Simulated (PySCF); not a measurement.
Bonds broken one at a time in the series CF3-X. All species are isolated molecules in the gas phase. One relaxed conformer stands for each flexible species; it need not be the lowest. Strings in code marks are SMILES.

All values below come from B3LYP-D3(BJ)/def2-TZVP (PySCF). B3LYP has the VWN-RPA correlation part, as in Gaussian. 

A: radical fragment (`[C](F)(F)[GeH3]`)
B: radical fragment (`[GeH3]`)
C: radical fragment (`F[C](F)[AlH2]` (F–C–Al–H torsion 0°))
D: radical fragment (`F[C](F)[SiH3]`)
E: radical fragment (`[Br]`)

Question: Which member has the lowest highest occupied spin orbital?

Answer: E (-8.51 eV); next is B (-6.05 eV).
